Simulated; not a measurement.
The numbers below are computed, except where a source is named.
Lr+, configuration [Rn] 5f14 7s2. Code: a radial shooting solver on a logarithmic mesh with Libxc functionals. Model: scalar-relativistic Kohn-Sham, PBE, spin-polarised, spherical densities, finite nucleus; Fermi nuclear charge, rms radius 5.95 fm (estimated from 0.836 A^(1/3) + 0.57 fm).

Radial electron density D(r) = 4 pi r^2 rho(r):

```
   r/bohr * D(r) (the largest magnitude, 210, reaches the edge; | marks zero)
 0.002029 |                     *
 0.002362 |                        *
 0.002772 |                            *
 0.003253 |                               *
 0.003787 |                                  *
 0.004444 |                                     *
 0.005215 |                                       *
  0.00612 |                                        *
 0.007124 |                                        *
  0.00836 |                                       *
 0.009811 |                                     *
  0.01151 |                                   *
   0.0134 |                                  *
  0.01573 |                                  *
  0.01846 |                                     *
  0.02166 |                                         *
  0.02522 |                                              *
  0.02959 |                                                   *
  0.03473 |                                                      *
  0.04043 |                                                     *
  0.04744 |                                                 *
  0.05567 |                                            *
  0.06533 |                                           *
  0.07606 |                                              *
  0.08925 |                                                   *
   0.1047 |                                                     *
   0.1229 |                                                *
   0.1431 |                                        *
   0.1679 |                                   *
   0.1971 |                                    *
   0.2294 |                                       *
   0.2692 |                                      *
   0.3159 |                              *
   0.3707 |                    *
   0.4316 |               *
   0.5065 |              *
   0.5944 |              *
   0.6975 |            *
    0.812 |          *
   0.9529 |       *
    1.118 |     *
    1.312 |   *
    1.528 |  *
    1.793 | *
    2.104 |*
    2.449 |*
    2.874 *
    3.373 *
    3.958 *
    4.608 *
    5.407 *
    6.345 *
    7.446 *
    8.669 *
```

D(r) has 5 maxima, at r = 0.00668, 0.0356, 0.102, 0.243, 0.558 bohr, and minima at 0.0143, 0.0633, 0.176, 0.487 bohr, inside which lie 1.80, 10.69, 30.31, 63.19 electrons.

The run behind this took 0.38 s of wall time on one thread (processor not recorded).
